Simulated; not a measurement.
The gradient vanishes at this geometry of F2In (charge +1), reached from a start meant as [InF2]+, here in pieces F2 + In (point group C∞v).

```xyz
3

In    -0.2404     1.6654    -1.4484
F      0.0350    -0.3013     0.2561
F      0.2054    -1.3642     1.1923
```
Charge +1, spin multiplicity 1.

Task: Minimum or saddle, according to PBE-D3(BJ)/def2-TZVP with def2 ECPs, restricted?

Result: Saddle of order 2, 49i, 49i cm⁻¹. Vibrational wavenumbers (cm⁻¹): 49i, 49i, 67, 893. The lowest imaginary mode moves mainly F2, F3. Stepping along it and relaxing lowers the energy by 0.051 eV: the bonds are kept (pieces F2 + In) (that point against this one: another conformation or arrangement), and the structure is then side-on, close to C2v (a very flat minimum, lowest mode 12 cm⁻¹; its exact symmetry is not resolved). The finite-difference Hessian keeps the D3 coordination weights fixed. Another start of this set ends 2.76 eV lower than the final point (the intended structure, SMILES [F][In+][F]; D∞h). Which piece holds the charge is not read from the run. At the end point: Distances between the pieces and their soft modes are only loosely converged.
